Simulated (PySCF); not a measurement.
Members of one series of related molecules.

All values: PBE0/def2-SVPD (PySCF) at PBE0-D3(BJ)/def2-SVP geometries, gas phase, one conformer each. Core orbitals are frozen in the response; Δα² is half the sum of the squared differences of the principal polarisabilities.

Question: Rank by dipole moment, lowest first.
A. `[CH3:1][BH:2][CH2:3][C:4]([F:5])([F:6])[F:7]` with C1–B2–C3–C4 -175°
B. `[CH3:1][BH:2][C:3]([F:4])=[C:5]([F:6])[F:7]` with C1–B2–C3–F4 1°
C. `[CH3:1][BH:2][CH2:3][SiH3:4]` with C1–B2–C3–Si4 -91°
D. `[CH3:1][BH:2][O:3][CH:4]([F:5])[F:6]` with C1–B2–O3–C4 180°, B2–O3–C4–F5 62°
E. `[CH3:1][BH:2][N:3]1[CH2:4][CH2:5][CH2:6][CH2:7]1` with C1–B2–N3–C4 180°, B2–N3–C4–C5 -155°, N3–C4–C5–C6 -37°, C4–C5–C6–C7 38°, C5–C6–C7–N3 -25°

Answer: C (0.70 D), B (0.87 D), D (1.31 D), E (1.99 D), A (2.97 D).

Question: Rank by vertical ionisation energy (ΔSCF), highest first.
A. `C=C(C)BC`
B. `CBSC(F)(F)F`
C. `CBCC(F)(F)F`
D. `CBC1CC1`
E. `CBN1CCCC1`
F. `CBC[SiH3]`

Answer: C (11.63 eV), B (10.82 eV), F (10.62 eV), D (10.25 eV), A (9.78 eV), E (8.79 eV).

Question: Rank by polarisability anisotropy Δα, highest first.
A. `[CH3:1][BH:2][CH:3]1[CH2:4][CH2:5]1` with C1–B2–C3–C4 153°
B. `[CH3:1][BH:2][N:3]1[CH2:4][CH2:5][CH2:6][CH2:7]1` with C1–B2–N3–C4 180°, B2–N3–C4–C5 -155°, N3–C4–C5–C6 -37°, C4–C5–C6–C7 38°, C5–C6–C7–N3 -25°
C. `[CH2:1]=[C:2]([CH3:3])[BH:4][CH3:5]` with C1–C2–B4–C5 180°
D. `[CH3:1][BH:2][n:3]1[cH:4][cH:5][cH:6][cH:7]1` with C1–B2–N3–C4 -178°
E. `[CH3:1][BH:2][C:3]([F:4])=[C:5]([F:6])[F:7]` with C1–B2–C3–F4 1°
F. `[CH3:1][BH:2][O:3][CH:4]([F:5])[F:6]` with C1–B2–O3–C4 180°, B2–O3–C4–F5 62°

Answer: D (6.82 Å³), E (5.28 Å³), C (4.54 Å³), B (4.06 Å³), A (3.14 Å³), F (1.99 Å³).

All values together:

| SMILES | formula | μ (D) | HOMO (eV) | LUMO (eV) | α (Å³) | Δα (Å³) | electrons | α per electron (Å³) | ΔSCF removal energy (eV) |
| --- | --- | --- | --- | --- | --- | --- | --- | --- | --- |
| CBC(F)=C(F)F | C3H4BF3 | 0.87 | -7.88 | -1.98 | 8.42 | 5.28 | 54 | 0.156 | 10.16 |
| CBN1CCCC1 | C5H12BN | 1.99 | -6.93 | 0.44 | 12.07 | 4.06 | 54 | 0.224 | 8.79 |
| CBOC(F)F | C2H5BF2O | 1.31 | -9.06 | -0.59 | 6.77 | 1.99 | 48 | 0.141 | 11.40 |
| CBC1CC1 | C4H9B | 0.67 | -8.24 | -0.58 | 9.31 | 3.14 | 38 | 0.245 | 10.25 |
| C=C(C)BC | C4H9B | 0.70 | -7.72 | -1.52 | 9.85 | 4.54 | 38 | 0.259 | 9.78 |
| CBC[SiH3] | C2H9BSi | 0.70 | -8.63 | -0.89 | 10.24 | 2.67 | 40 | 0.256 | 10.62 |
| CBn1cccc1 | C5H8BN | 0.62 | -6.45 | -1.03 | 11.85 | 6.82 | 50 | 0.237 | 8.40 |
| CBCC(F)(F)F | C3H6BF3 | 2.97 | -9.32 | -1.27 | 8.02 | 2.07 | 56 | 0.143 | 11.63 |
| CBSC(F)(F)F | C2H4BF3S | 1.97 | -8.64 | -1.32 | 9.43 | 4.07 | 64 | 0.147 | 10.82 |

Conformers: `[CH3:1][BH:2][C:3]([F:4])=[C:5]([F:6])[F:7]` with C1–B2–C3–F4 1°; `[CH3:1][BH:2][N:3]1[CH2:4][CH2:5][CH2:6][CH2:7]1` with C1–B2–N3–C4 180°, B2–N3–C4–C5 -155°, N3–C4–C5–C6 -37°, C4–C5–C6–C7 38°, C5–C6–C7–N3 -25°; `[CH3:1][BH:2][O:3][CH:4]([F:5])[F:6]` with C1–B2–O3–C4 180°, B2–O3–C4–F5 62°; `[CH3:1][BH:2][CH:3]1[CH2:4][CH2:5]1` with C1–B2–C3–C4 153°; `[CH2:1]=[C:2]([CH3:3])[BH:4][CH3:5]` with C1–C2–B4–C5 180°; `[CH3:1][BH:2][CH2:3][SiH3:4]` with C1–B2–C3–Si4 -91°; `[CH3:1][BH:2][n:3]1[cH:4][cH:5][cH:6][cH:7]1` with C1–B2–N3–C4 -178°; `[CH3:1][BH:2][CH2:3][C:4]([F:5])([F:6])[F:7]` with C1–B2–C3–C4 -175°; `[CH3:1][BH:2][S:3][C:4]([F:5])([F:6])[F:7]` with C1–B2–S3–C4 180°.

Question: By how much does the ΔSCF value exceed −ε(HOMO) over the species that have both?

Answer: By 1.87 to 2.34 eV, 2.11 eV on average, over 9 species.

Run times: 9 timed runs behind this (TDDFT PBE0/def2-SVPD; inputs of 11 to 19 atoms) took 58 s to 4.4 min of wall time each (median 1.7 min), on one thread of various Arm Neoverse and Intel Xeon processors. The hosts were shared with other jobs, which can slow a run.
